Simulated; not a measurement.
The gradient vanishes at this geometry of CoH3, reached from a start meant as the trihydride (point group C2v). Two of the hydrogens are bonded to each other here, so the structure is a side-on dihydrogen complex, HCo(H2).

```xyz
4

Co     0.4050    -0.0102     0.0018
H      1.9498    -0.0491     0.0087
H     -1.1672     0.4343    -0.0022
H     -1.1876    -0.3748    -0.0084
```
Charge 0, spin multiplicity 3.

### Question
A frequency calculation with frozen-core MP2/def2-TZVP, unrestricted follows. What does it show?

### Answer
Minimum. Modes (cm⁻¹): 460, 513, 1334, 1604, 1858, 4283. No other multiplicity that converged ends lower. At this point <S²> of the reference = 2.06.  Frozen core orbitals: 5, fewer than the noble-gas cores hold.
